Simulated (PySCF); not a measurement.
CmS at M06-L

Level: M06-L. basis Cm ANO-RCC-VDZP, S ANO-RCC-VDZP; spin-free X2C with a Gaussian nucleus; PySCF 2.14.

For CmS, the state is nonet, about 7.1 electrons in the 5f shell (Mulliken) and the bond length is 2.351 Å. The harmonic wavenumber is 435 cm⁻¹. The force constant is 3.16 mdyn/Å, the rotational constant Be is 0.1078 cm⁻¹ and the anharmonicity ωexe is 0.954 cm⁻¹. The vibration–rotation constant αe is 0.000310 cm⁻¹ and the well depth De to Cm (5f7 6d1 7s2) + S is 5.47 eV. The dissociation energy D0 is 5.45 eV. The bond order (Mayer) is 2.21. The dipole moment (positive dipole means Cm(−)S(+)) is -6.10 D.

These are scalar-relativistic numbers at best; spin–orbit coupling would shift them, the dissociation energy most. The state is the lowest single determinant that the PBE0 search found; with open d or f shells the true ground state can be another one.
